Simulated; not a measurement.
Task: Species: a nucleus of charge 87.5 with 86 electrons. Configuration: [Rn]. Calculated with a radial shooting solver on a logarithmic mesh with Libxc functionals: Dirac Kohn-Sham, LDA (Slater exchange, Perdew-Wang correlation), spin-unpolarised, spherical densities, finite nucleus; Fermi nuclear charge, rms radius 5.7211 fm. Some entries of the table are withheld. Estimate them.

orbital  occ.  eigenvalue (hartree)  <r^2> (bohr^2)
1s1/2       2             -3764.037       0.0003015
2s1/2       2             -689.8527        0.004477
2p1/2       2             -664.7951        0.003112
2p3/2       4             -554.9984        0.004283
3s1/2       2             -170.8436             (1)
3p1/2       2             -159.3291         0.02612
3p3/2       4             -134.3813         0.03233
3d3/2       4             -115.5490             (2)
3d5/2       6             -110.3576             (3)
4s1/2       2             -41.82211          0.1362
4p1/2       2             -36.69766          0.1367
4p3/2       4             -30.35685          0.1659
4d3/2       4                   (4)          0.1680
4d5/2       6                   (5)          0.1776
4f5/2       6                   (6)          0.1793
4f7/2       8                   (7)          0.1845
5s1/2       2              -8.80318          0.6146
5p1/2       2              -6.90026          0.6804
5p3/2       4              -5.51518          0.8325
5d3/2       4              -2.75365           1.135
5d5/2       6              -2.55949           1.210
6s1/2       2              -1.48208             (8)
6p1/2       2              -0.98882           4.342
6p3/2       4              -0.79552           5.554

Result: 
(1) 3s1/2 <r^2> (bohr^2): 0.02896
(2) 3d3/2 <r^2> (bohr^2): 0.02442
(3) 3d5/2 <r^2> (bohr^2): 0.02608
(4) 4d3/2 eigenvalue (hartree): -22.02776
(5) 4d5/2 eigenvalue (hartree): -20.84840
(6) 4f5/2 eigenvalue (hartree): -9.94020
(7) 4f7/2 eigenvalue (hartree): -9.64891
(8) 6s1/2 <r^2> (bohr^2): 3.290

The calculation behind this took 0.22 s on one thread (processor not recorded).
